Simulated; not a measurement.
Reaction (formal hydrolysis of a Zn–C bond): `C[S][Zn][CH](C)C` + H₂O → `C[S][Zn][OH]` + `CCC`

Program: an electronic-structure code. Geometries: PBE0-D4/def2-TZVP. ΔE: electronic, gas phase. CCSD(T)/CBS adds triple-zeta CCSD(T) − MP2 to the extrapolated MP2 energy (def2 sets, frozen cores). This one scheme is used for every species. Functionals use def2-TZVPP. B3LYP here is the variant with VWN-RPA as its local correlation; programs differ in this. Scalar relativity is left out up to krypton. Each species was taken in one conformer, which may not be the lowest.

```json
{"level": "PBE-D4", "ΔE (kJ/mol)": "-67.5", "difference from CCSD(T)/CBS": "7.2"}
{"level": "PBE0-D4", "ΔE (kJ/mol)": "-69.0", "difference from CCSD(T)/CBS": "5.7"}
{"level": "B3LYP-D4", "ΔE (kJ/mol)": "-75.1", "difference from CCSD(T)/CBS": "-0.4"}
{"level": "ωB97X-V", "ΔE (kJ/mol)": "-79.5", "difference from CCSD(T)/CBS": "-4.8"}
{"level": "ωB97M-V", "ΔE (kJ/mol)": "-73.7", "difference from CCSD(T)/CBS": "1.0"}
{"level": "PBE", "ΔE (kJ/mol)": "-72.6", "difference from CCSD(T)/CBS": "2.1"}
{"level": "PBE0", "ΔE (kJ/mol)": "-73.7", "difference from CCSD(T)/CBS": "1.0"}
{"level": "B3LYP", "ΔE (kJ/mol)": "-83.0", "difference from CCSD(T)/CBS": "-8.3"}
{"level": "HF/def2-TZVPP", "ΔE (kJ/mol)": "-99.2", "difference from CCSD(T)/CBS": "-24.5"}
{"level": "MP2/def2-TZVPP", "ΔE (kJ/mol)": "-70.0", "difference from CCSD(T)/CBS": "4.7"}
{"level": "SCS-MP2/def2-TZVPP", "ΔE (kJ/mol)": "-77.0", "difference from CCSD(T)/CBS": "-2.3"}
{"level": "HF/def2-QZVPP", "ΔE (kJ/mol)": "-103.5", "difference from CCSD(T)/CBS": "-28.8"}
{"level": "MP2/def2-QZVPP", "ΔE (kJ/mol)": "-72.7", "difference from CCSD(T)/CBS": "2.0"}
{"level": "SCS-MP2/def2-QZVPP", "ΔE (kJ/mol)": "-79.7", "difference from CCSD(T)/CBS": "-5.0"}
{"level": "HF/CBS(def2)", "ΔE (kJ/mol)": "-104.1", "difference from CCSD(T)/CBS": "-29.4"}
{"level": "CCSD/CBS(def2)", "ΔE (kJ/mol)": "-78.8", "difference from CCSD(T)/CBS": "-4.1"}
{"level": "CCSD(T)/CBS", "ΔE (kJ/mol)": "-74.7", "difference from CCSD(T)/CBS": "0"}
```

Largest T1 diagnostic among the species: 0.015.

In def2-TZVPP, CCSD(T) changes the Hartree–Fock value by +26.7 kJ/mol (the triples alone add +4.2 kJ/mol) and MP2 changes it by +29.2 kJ/mol. The D4 term adds +7.9 kJ/mol with B3LYP and +4.7 kJ/mol with PBE0; it sums over pairs of atoms, weighted by their polarisabilities, and B3LYP, whose exchange is more repulsive, gets the larger term.

CCSD(T)/CBS has its own doubt, a few kJ/mol, so smaller differences from it don't rank the levels.

Wall times of runs on species here (3 to 16 atoms): CCSD(T)/def2-QZVPP single point, 1.4 s on 2 threads; PBE-D4/def2-TZVPP single point (4 runs), 0.25 to 3 s each on 2 to 4 threads, plus one NVIDIA H100 GPU for one of the runs; B97M-V/def2-TZVPP single point (3 runs), 0.55 to 9 s each on 2 threads, plus one NVIDIA H100 GPU for one of the runs; wB97M-V/def2-TZVPP single point (4 runs), 0.55 to 11 s each on 2 to 4 threads, plus one NVIDIA H100 GPU for one of the runs; MP2/def2-QZVPP single point, 22 s on 2 threads; PBE0-D4/def2-TZVP vibrational analysis (3 runs), 0.8 s to 2.2 min each on 2 threads, plus one NVIDIA H100 GPU for one of the runs. The processor was Intel Xeon Platinum 8488C (where recorded). Some hosts and some GPUs were shared with other jobs. The program was a development build.
